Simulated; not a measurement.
A set of 12 reactions (substitution), with CCSD(T)/CBS values in kJ/mol:

```csv
reaction,ΔE
`OCO[SiH2]O` + H–F → `O[SiH2]OCF` + H₂O,5.8
`COC(C)(F)Cl` + HI → `CC(F)(Cl)I` + CH₃OH,22.7
`CC(F)F` + `OC(F)(F)F` → `FC(F)OC(F)(F)F` + CH₄,33.0
`CCC(Cl)Cl` + HCl → `ClCC(Cl)Cl` + CH₄,24.6
`CC[SiH2]PO` + `FB[SeH]` → `CC[Se]BF` + `OP[SiH3]`,30.9
`C[SiH2]C(F)(F)F` + `[CH3][Ge]([OH])([OH])[OH]` → `C[O][Ge]([CH3])([OH])[OH]` + `FC(F)(F)[SiH3]`,107.3
`OC([SiH3])S` + CH₃SH → `CSC(O)S` + SiH₄,10.7
`CC(C)(C)C#N` + `BCO` → `BCOC#N` + `CC(C)C`,74.1
`OCC(F)(F)F` + `C[SeH]` → `C[Se]C(F)(F)F` + CH₃OH,40.9
`C=NC1C=N1` + H₂S → `SC1C=N1` + `C=N`,15.0
`C/N=C(/O)Cl` + `C[O][Ge][OH]` → `C[O][Ge][O]C` + `N=C(O)Cl`,33.9
`CN[SiH2]C=O` + `[SiH3][SiH2]S` → `CS[SiH2][SiH3]` + `N[SiH2]C=O`,-29.4
```

Gas-phase electronic energies from the program, PBE0-D4/def2-TZVP geometries. CCSD(T)/CBS is the MP2 limit (def2-TZVPP, def2-QZVPP) plus CCSD(T) − MP2 in def2-TZVPP, frozen cores. This one scheme is used for every species. DFT in def2-TZVPP. B3LYP here is the variant with VWN-RPA as its local correlation; programs differ in this. Elements past krypton have def2 core potentials. For Ge, I, Se outer-core shells are correlated without core-valence functions, which leaves a few kJ/mol of doubt a bond. Scalar relativity is left out up to krypton. Each species was taken in one conformer, which may not be the lowest. Close contacts that the SMILES don't draw, and that count in the energies: O···B 1.68 Å in `BCO`.

(1) Give the mean, mean absolute and largest difference (level minus CCSD(T)/CBS, kJ/mol) for: B3LYP-D4, ωB97M-V, B2PLYP, PBE, PBE0, B3LYP, SCS-MP2/def2-TZVPP, CCSD/def2-TZVPP, CCSD(T)/def2-TZVPP, HF/def2-QZVPP, MP2/def2-QZVPP, SCS-MP2/def2-QZVPP, MP2/CBS(def2), CCSD/CBS(def2). (An estimate is asked.)

The largest T1 diagnostic in the set is 0.015, for `C[O][Ge][OH]` (customary mark 0.02).

CCSD(T)/CBS is a level of theory with its own doubt, and the functionals carry their triple-zeta basis error, so these figures describe this set and don't rank the functionals.

Results:

(1) Computed: 
```json
{"level": "B3LYP-D4", "mean": "-3.7", "mean absolute": "5.4", "largest": "-21.7"}
{"level": "ωB97M-V", "mean": "0.1", "mean absolute": "3.2", "largest": "13.3"}
{"level": "B2PLYP", "mean": "-2.1", "mean absolute": "3.8", "largest": "-14.8"}
{"level": "PBE", "mean": "-3.3", "mean absolute": "3.5", "largest": "-15.3"}
{"level": "PBE0", "mean": "-0.7", "mean absolute": "3.0", "largest": "-14.9"}
{"level": "B3LYP", "mean": "-3.8", "mean absolute": "6.3", "largest": "-27.6"}
{"level": "SCS-MP2/def2-TZVPP", "mean": "-0.6", "mean absolute": "1.9", "largest": "-5.3"}
{"level": "CCSD/def2-TZVPP", "mean": "1.4", "mean absolute": "4.5", "largest": "14.7"}
{"level": "CCSD(T)/def2-TZVPP", "mean": "0.9", "mean absolute": "3.2", "largest": "11.3"}
{"level": "HF/def2-QZVPP", "mean": "-2.7", "mean absolute": "13.2", "largest": "-46.9"}
{"level": "MP2/def2-QZVPP", "mean": "0.5", "mean absolute": "3.4", "largest": "9.4"}
{"level": "SCS-MP2/def2-QZVPP", "mean": "-1.0", "mean absolute": "1.4", "largest": "-3.4"}
{"level": "MP2/CBS(def2)", "mean": "0.2", "mean absolute": "4.5", "largest": "-11.5"}
{"level": "CCSD/CBS(def2)", "mean": "0.5", "mean absolute": "2.1", "largest": "-5.8"}
```

Wall-clock times of runs on species here (2 to 15 atoms): PBE0-D4/def2-TZVPP single point (46 runs), 0.15 to 17 s each on 2 to 4 threads, plus one NVIDIA H100 GPU for 2 of the runs; B97M-V/def2-TZVPP single point (36 runs), 0.45 to 20 s each on 2 to 4 threads, plus one NVIDIA H100 GPU for one of the runs; CCSD(T)/def2-QZVPP single point (11 runs), 0.75 to 87 s each on 2 to 4 threads, plus one NVIDIA H100 GPU for one of the runs; PBE0-D4/def2-TZVP relaxation (46 runs), 0.6 s to 2.8 min each on 2 to 4 threads, plus one NVIDIA H100 GPU for 3 of the runs; MP2/def2-QZVPP single point (35 runs), 5.5 to 79 s each on 2 to 4 threads, plus one NVIDIA H100 GPU for 3 of the runs; PBE0-D4/def2-TZVP vibrational analysis (36 runs), 0.8 s to 8.4 min each on 2 to 4 threads, plus one NVIDIA H100 GPU for one of the runs. They ran on various AMD EPYC, Arm Neoverse and Intel Xeon processors (where recorded). Some hosts and some GPUs were shared, so the times are rough. The program was a development build.
